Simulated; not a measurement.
Ideal-gas functions of CH4BNO (`BOC=N`) at 600 K and 1 bar, from a frequency run at PBE0-D4/def2-TZVP.

Molar mass 56.86 g/mol, point group C1 (symmetry number 1), electronic degeneracy 1, moments of inertia 20.439, 78.652, 95.853 u Å². Harmonic wavenumbers (cm⁻¹, unscaled): 181, 280, 368, 684, 861, 952, 1036, 1046, 1065, 1160, 1269, 1361, 1410, 1744, 2598, 2702, 3116, 3543.

Use S(trans) = R[1.5 ln M + 2.5 ln T − 1.1517]; rotational temperatures θ = 24.2544 K / I; S(rot) = R[ln(√π/σ · √(T³/θAθBθC)) + 1.5]; for each mode x = 1.438777 ν̃/T, S = R[x/(eˣ − 1) − ln(1 − e⁻ˣ)] and H = RT x/(eˣ − 1); 1 cm⁻¹ = 0.0119627 kJ/mol; R = 8.31446 J/(mol·K).

Q: By hand: the entropy, in J/(mol·K).

A: Translation 173.8. Rotation: θ = 1.1867, 0.3084, 0.253 K, giving 106.9. Vibration, mode by mode: 15.32, 11.78, 9.62, 5.07, 3.62, 3.05, 2.60, 2.55, 2.46, 2.06, 1.67, 1.40, 1.28, 0.67, 0.12, 0.10, 0.04, 0.02, in all 63.4. Electronic 0.0. Sum 344.1 J/(mol·K).

Q: By hand: H − E and G − E in kJ/mol, counted from the electronic energy.

A: Zero-point energy ½ × 25376 × 0.0119627 = 151.8; thermal vibration 22.0; translation, rotation and pV give 4 RT = 20.0. H − E = 193.8 kJ/mol, and G − E = 193.8 − 600 × 344.1/1000 = -12.7 kJ/mol.

Vibration gives 18 % of the entropy. The sum counts one conformer and one mirror image; others add a mixing term.

Wall times of runs on this molecule (8 atoms): PBE0-D4/def2-TZVP relaxation, 19 s; PBE0-D4/def2-TZVP vibrational analysis, 77 s. They ran on 2 threads of Arm Neoverse V1. The hosts were shared, so the times are rough. The program was a development build.
